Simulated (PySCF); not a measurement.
Al(Cl)3(HOMe) (CH₄AlCl₃O), SMILES OC.[Al]([Cl])([Cl])[Cl] (of its parts, which are bonded in the computed structure), neutral, multiplicity 1. Atoms are numbered in the order given.

```xyz
10

Al     0.0690    -0.1242     0.2948
Cl    -0.0582     1.9198     0.8581
Cl     1.9602    -1.0589     0.5467
Cl    -1.6946    -1.2582     0.5681
C     -0.6932     0.8521    -2.4261
O      0.1756     0.0182    -1.6289
H     -0.4738     1.9128    -2.2418
H     -1.7150     0.6181    -2.1039
H     -0.5693     0.5911    -3.4851
H      1.0904    -0.0113    -1.9529
```

Coordinates come from a B3LYP-D3(BJ)/def2-SVP optimisation. The structure was generated by enumeration; whether it is a known compound was not checked.

All values below come from TDDFT-PBE/def2-SVPD (PySCF).

Vertical excitations. 

```csv
state,energy (eV),λ (nm),f,main pairs
S1,5.68,218,0.000,HOMO→LUMO 100 %
S2,6.00,207,0.001,HOMO−1→LUMO 100 %
S3,6.14,202,0.005,HOMO−2→LUMO 100 %
S4,6.30,197,0.016,HOMO−3→LUMO 99 %
S5,6.33,196,0.023,HOMO−4→LUMO 99 %
S6,6.56,189,0.093,HOMO−5→LUMO 98 %
S7,6.69,185,0.001,HOMO→LUMO+1 99 %
S8,6.97,178,0.000,HOMO→LUMO+2 96 %
S9,7.07,175,0.035,HOMO−1→LUMO+1 88 %
S10,7.25,171,0.060,HOMO−2→LUMO+1 88 %
T1,5.63,220,0,HOMO→LUMO 100 %
T2,5.94,209,0,HOMO−1→LUMO 100 %
T3,6.06,205,0,HOMO−2→LUMO 99 %
T4,6.22,199,0,HOMO−3→LUMO 99 %
```
Triplets are in the Tamm–Dancoff approximation, which puts them higher than full response would, so one can lie above its singlet here.
